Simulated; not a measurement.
**Ligand exchange: NaBr + C4H9Cl → NaCl + C4H9Br**

Species: NaBr, singlet; C4H9Cl (1-chlorobutane) `CCCCCl`, singlet; NaCl, singlet; C4H9Br (1-bromobutane) `CCCCBr`, singlet. The partners trade Br for Cl: Na–Br and C–Cl bonds give way to Na–Cl and C–Br.

Shapes, held fixed at every level: PBE0-D4/def2-TZVP. Flexible molecules stand in one conformer, not always the lowest. Programs: an electronic-structure code. The zero-point and thermal change to 298 K, harmonic and unscaled (PBE0-D4/def2-TZVP), is -1.0 kJ/mol.

```json
{"level": "HF/def2-SVP", "kind": "Hartree–Fock", "ΔH(298 K) (kJ/mol)": "+21.3", "less CCSD(T)/def2-TZVPP": "+10.3"}
{"level": "PBE0-D4/def2-TZVPP", "kind": "global hybrid", "ΔH(298 K) (kJ/mol)": "+15.4", "less CCSD(T)/def2-TZVPP": "+4.4"}
{"level": "r2SCAN0-D4/def2-TZVPP", "kind": "global hybrid", "ΔH(298 K) (kJ/mol)": "+16.1", "less CCSD(T)/def2-TZVPP": "+5.1"}
{"level": "B2PLYP/def2-TZVPP", "kind": "double hybrid", "ΔH(298 K) (kJ/mol)": "+13.2", "less CCSD(T)/def2-TZVPP": "+2.2"}
{"level": "MP2/def2-SVP", "kind": "perturbation theory", "ΔH(298 K) (kJ/mol)": "+23.1", "less CCSD(T)/def2-TZVPP": "+12.1"}
{"level": "MP2/def2-TZVPP", "kind": "perturbation theory", "ΔH(298 K) (kJ/mol)": "+9.2", "less CCSD(T)/def2-TZVPP": "-1.8"}
{"level": "CCSD(T)/def2-SVP", "kind": "coupled cluster or CI", "ΔH(298 K) (kJ/mol)": "+23.7", "less CCSD(T)/def2-TZVPP": "+12.7"}
{"level": "CCSD(T)/def2-TZVPP", "kind": "coupled cluster or CI", "ΔH(298 K) (kJ/mol)": "+11.0", "less CCSD(T)/def2-TZVPP": "0.0"}
```

The highest level, CCSD(T)/def2-TZVPP, gives ΔH(298 K) = +11.0 kJ/mol; the levels span +9.2 to +23.7. The column of differences is taken from that level and isn't an error. No measured value is set beside it here. Relativity is left out for Br. Outer-core shells of Br, Na are correlated in most correlated rows, in sets that cover them unevenly.

Timing: 24 timed runs behind this (inputs of 2 to 14 atoms) took 0.15 s to 2.3 min of wall time each (median 2.8 s), on 2 to 4 threads of AMD EPYC 7R13 or Intel Xeon 6975P-C (where recorded), plus one NVIDIA H100 GPU for 6 of the runs. Some hosts and some GPUs were shared with other jobs. The program was a development build.
